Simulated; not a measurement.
`C#C[BH][ZnH]` + CH₄ → `C[BH][ZnH]` + acetylene  (formal exchange of groups at a B–C bond)

Calculated with an electronic-structure code (gas phase, PBE0-D4/def2-TZVP geometries, no zero-point term in ΔE). CBS: MP2 limit from def2 TZ/QZ plus the TZ coupled-cluster correction, frozen cores. This one scheme is used for every species. Functionals use def2-TZVPP. Scalar relativity is left out up to krypton.

| level | ΔE (kcal/mol) | difference from CCSD(T)/CBS |
| --- | --- | --- |
| LDA (SPW92) | 18.1 | 1.7 |
| r2SCANh-D4 | 18.8 | 2.4 |
| BHLYP-D4 | 18.1 | 1.7 |
| ωB97X-V | 16.3 | -0.1 |
| B2PLYP | 18.2 | 1.8 |
| PBE | 18.8 | 2.4 |
| revPBE | 19.0 | 2.6 |
| r2SCAN | 19.2 | 2.8 |
| RPA@PBE/def2-TZVPP | 16.7 | 0.3 |
| MP2/def2-TZVPP | 17.2 | 0.8 |
| CCSD/def2-TZVPP | 16.2 | -0.2 |
| CCSD(T)/def2-TZVPP | 16.8 | 0.4 |
| MP2/def2-QZVPP | 17.0 | 0.6 |
| SCS-MP2/def2-QZVPP | 16.7 | 0.3 |
| HF/CBS(def2) | 17.3 | 0.9 |
| CCSD/CBS(def2) | 15.8 | -0.6 |
| CCSD(T)/CBS | 16.4 | 0 |

**Question.** What do rigid-rotor, harmonic-oscillator terms from PBE0-D4/def2-TZVP frequencies (298.15 K, 1 bar) make of the CCSD(T)/CBS value? (Best estimate.)

**Answer.** The calculation gave: ΔZPE = -0.4 kcal/mol, ΔH = +15.8 kcal/mol, ΔS = 3 J/(mol·K), ΔG = +15.6 kcal/mol.

Largest T1 diagnostic among the species: 0.016.

From PBE to PBE0 (25 % exact exchange), in def2-TZVPP and without D4, ΔE moves by −0.9 kcal/mol. At CCSD(T), def2-SVP lies +0.9 kcal/mol from the extrapolated value and def2-TZVPP +0.4 kcal/mol.

CCSD(T)/CBS has its own doubt, a few kJ/mol, so smaller differences from it don't rank the levels.

Wall times of runs on species here (4 to 8 atoms): CCSD(T)/def2-SVP single point (2 runs), 0.2 to 0.25 s each; BHLYP-D4/def2-TZVPP single point (4 runs), 0.25 to 3.7 s each; wB97X-V/def2-TZVPP single point (4 runs), 0.75 to 8.5 s each; PBE0-D4/def2-TZVP vibrational analysis (4 runs), 1.7 s to 1.8 min each. They ran on 2 threads of Arm Neoverse V1 or Arm Neoverse V2 (where recorded). Some hosts were shared, so the times are rough. The program was a development build.
